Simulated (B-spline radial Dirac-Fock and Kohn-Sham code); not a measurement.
L1 emission of Lr⁷⁺

System: Lr⁷⁺, [Rn] 5f10.

Input of the calculation (task.json; shells as n, l, electrons):

```json
{"items": [{
  "Z": 103,
  "q": 7,
  "cfg": [[1, 0, 2], [2, 0, 2], [2, 1, 6], [3, 0, 2], [3, 1, 6], [3, 2, 10], [4, 0, 2], [4, 1, 6], [4, 2, 10], [4, 3, 14], [5, 0, 2], [5, 1, 6], [5, 2, 10], [5, 3, 10], [6, 0, 2], [6, 1, 6]],
  "A": 266,
  "rrms": 5.9465,
  "do": ["binding", "quiet", "decay"],
  "holes": ["K", "L1", "L2", "L3", "M1", "M2", "M3", "M4", "M5", "N1", "N2", "N3", "N4", "N5", "N6", "N7"]
}]}
```

Run with: `python xray_run.py task.json out`

Method: a relativistic independent-particle model: LDA orbitals of the hole state, radiative multipoles to third order, Auger rates from the Coulomb interaction with a continuum orbital, Dirac-Fock energies. Computed with a B-spline atomic structure program.

```csv
line,multipole,energy (eV),rate (s⁻¹),share (%)
L1-L3,E1,7734.1,7.10e+14,10.5
Lβ4 (L1-M2),E1,22609.0,2.49e+15,36.7
Lβ3 (L1-M3),E1,24220.1,1.51e+15,22.3
L1-M4,E2,24912.3,1.46e+14,2.15
L1-M5,E2,25211.1,2.15e+14,3.17
Lγ2 (L1-N2),E1,28118.4,6.93e+14,10.2
Lγ3 (L1-N3),E1,28565.3,5.21e+14,7.68
L1-N4,E2,28896.4,2.71e+13,0.400
L1-N5,E2,28974.3,4.39e+13,0.647
L1-N7,E3,29433.0,8.61e+11,0.0127
L1-O2,E1,29664.9,1.90e+14,2.80
Lγ4 (L1-O3),E1,29782.7,1.47e+14,2.17
L1-O4,E2,29918.6,5.86e+12,0.0864
L1-O5,E2,29936.4,9.63e+12,0.142
L1-P2,E1,30066.9,4.09e+13,0.603
L1-P3,E1,30092.2,3.11e+13,0.459
```

The listed lines hold 100.0 % of the radiative rate. The radiative width is 4.46 eV in the length form and 4.51 eV in the velocity form; the two differ because the transition energies are not eigenvalue differences of the potential that gave the orbitals.
